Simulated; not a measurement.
All-electron atom: Th XXII in [Xe] 4f14 5d1. Calculated with a radial shooting solver on a logarithmic mesh with Libxc functionals: non-relativistic Kohn-Sham, PBE, spin-polarised, spherical densities, point nucleus; open shells are filled with parallel spins first (spin-orbit coupling, left out, can overturn this in heavy ions); relativity is left out, which matters for an element this heavy.

Normalised radial functions P(r) = r R(r), r in bohr:

```
   r/bohr * 4f down, o 5p up (the largest magnitude, 1.73, reaches the edge; | marks zero, & curves that meet)
0.0007237                             &
0.0009499                             &
 0.001237                             &
 0.001624                             &
 0.002114                             &
 0.002753                             &
 0.003613                             &
 0.004705                             *o
 0.006176                             *o
 0.008042                             *o
  0.01047                             * o
  0.01374                             *  o
   0.0179                             *   o
  0.02349                             *     o
  0.03059                             *     o
  0.03983                             |*    o
  0.05228                             |*  o
  0.06808                             o  *
  0.08936                       o     |     *
   0.1164                    o        |         *
   0.1515                      o      |               *
   0.1989                             | o                    *
    0.259                             |           o              *
   0.3399                             |          o               *
   0.4426                            o|                    *
   0.5763             o               |            *
   0.7564       o                     |     *
    0.985             o               | *
    1.293                       o     *
    1.684                            o*
    2.192                             &
```

4f down: eigenvalue -807.79 eV, 0 radial nodes, <r> = 0.357 bohr, 90 % of the charge inside 0.551 bohr. 5p up: eigenvalue -582.71 eV, 3 radial nodes at r = 0.0675, 0.187, 0.437 bohr, <r> = 0.759 bohr, 90 % of the charge inside 1.06 bohr.

Time and hardware: the run behind this took 0.2 s (wall time) on one thread (processor not recorded).
